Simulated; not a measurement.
Results of a calculation; reference values are marked as such.
All-electron atom: Sg in [Rn] 5f14 6d4 7s2. Level of theory: scalar-relativistic Kohn-Sham, LB94 model potential, spin-polarised, spherical densities, finite nucleus; open shells are filled with parallel spins first (spin-orbit coupling, left out, can overturn this in heavy ions); Fermi nuclear charge, rms radius 5.97 fm (estimated from 0.836 A^(1/3) + 0.57 fm) (a radial shooting solver on a logarithmic mesh with Libxc functionals).

Unscreened Slater integrals over Kohn-Sham orbitals (eV). They are taken over the spin-up orbitals.

| integral | value |
|---|---|
| F0(6d,6d) | 11.006 |
| F2(6d,6d) | 5.6573 |
| F4(6d,6d) | 3.7063 |
| F0(6d,7s) | 9.3807 |
| G2(6d,7s) | 3.6707 |
| F0(6d,5f) | 14.140 |
| F2(6d,5f) | 3.8836 |
| F4(6d,5f) | 1.8924 |
| G1(6d,5f) | 1.5372 |
| G3(6d,5f) | 1.2707 |
| G5(6d,5f) | 0.99221 |
| F0(6d,6p) | 13.226 |
| F2(6d,6p) | 6.0140 |
| G1(6d,6p) | 6.4464 |
| G3(6d,6p) | 4.0178 |
| F0(7s,7s) | 8.5023 |
| F0(7s,5f) | 10.890 |
| G3(7s,5f) | 0.46522 |
| F0(7s,6p) | 10.437 |
| G1(7s,6p) | 1.1355 |
| F0(5f,5f) | 28.718 |
| F2(5f,5f) | 14.466 |
| F4(5f,5f) | 9.5544 |
| F6(5f,5f) | 7.0614 |
| F0(5f,6p) | 20.954 |
| F2(5f,6p) | 8.6460 |
| G2(5f,6p) | 4.7354 |
| G4(5f,6p) | 3.6405 |
| F0(6p,6p) | 17.975 |
| F2(6p,6p) | 9.8130 |

Derived for the open shells (J is the average intra-shell exchange parameter used in DFT+U). 6d: Racah B = F2/49 - 5 F4/441 = 0.07343 eV, C = 35 F4/441 = 0.2942 eV, C/B = 4.01, F4/F2 = 0.655, J = (F2 + F4)/14 = 0.6688 eV.

Run time: the calculation behind this took 5.7 s of wall time on one thread (processor not recorded).
